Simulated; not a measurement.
Basis sets compared for the cluster Ge2C5 (the lowest singlet isomer of a short search). Charge 0, multiplicity 1. Geometry r2SCAN-D4/def2-SVP. The program on 4 threads of Arm Neoverse V1 on a shared host; times are rough, and most runs start from earlier orbitals.

```xyz
7

Ge   -1.4730   -0.3293    1.7579
Ge    1.3361   -0.5823    1.8012
C     1.1266    0.1550   -0.9707
C    -1.7871    0.1456    0.0313
C     1.7826   -0.1757    0.0864
C    -1.0506    0.3508   -1.0043
C     0.0654    0.4359   -1.7017
```

The 6-31G sets use Cartesian d functions. B3LYP takes the VWN-RPA correlation. The restricted singlet is unstable towards broken spin symmetry in Hartree–Fock (as tested in another run); at PBE-D4/def2-SVP, PBE-D4/def2-TZVP, PBE-D4/def2-TZVPD, B3LYP-D4/6-31G and others this wasn't settled. The structure comes from a short search, and lower isomers may exist.

Binding counts from free atoms (Ge triplet, C triplet) in the same basis, without a counterpoise term.

| level | functions | energy (Eh) | HOMO (eV) | LUMO (eV) | binding per atom (eV) | wall time |
| --- | --- | --- | --- | --- | --- | --- |
| PBE-D4/def2-SVP | 134 | -4342.8183 | -5.88 | -4.09 | 5.36 | 1.6 s |
| PBE-D4/def2-TZVP | 251 | -4343.5466 | -5.89 | -4.13 | 5.30 | 3.4 s |
| B3LYP-D4/6-31G | 103 | -4343.6769 | -6.39 | -3.59 | 4.76 | 1.8 s |
| B3LYP-D4/def2-TZVP | 251 | -4344.4890 | -6.41 | -3.74 | 4.90 | 6 s |
| PBE0-D4/def2-SVP | 134 | -4342.8931 | -6.63 | -3.62 | 5.05 | 2.5 s |
| PBE0-D4/def2-TZVP | 251 | -4343.6202 | -6.60 | -3.63 | 4.99 | 8.5 s |
| ωB97M-V/def2-TZVP | 251 | -4344.0726 | -8.23 | -1.95 | 4.78 | 20 s |

(1) Estimate the rows for PBE-D4/def2-TZVPD, PBE0-D4/def2-TZVPD, ωB97M-V/def2-TZVPD.

## Answers

(1) 
```csv
level,functions,energy (Eh),HOMO (eV),LUMO (eV),binding per atom (eV),wall time
PBE-D4/def2-TZVPD,293,-4343.5478,-5.91,-4.15,5.30,6 s
PBE0-D4/def2-TZVPD,293,-4343.6213,-6.61,-3.65,4.99,9.5 s
ωB97M-V/def2-TZVPD,293,-4344.0737,-8.24,-1.99,4.78,31 s
```
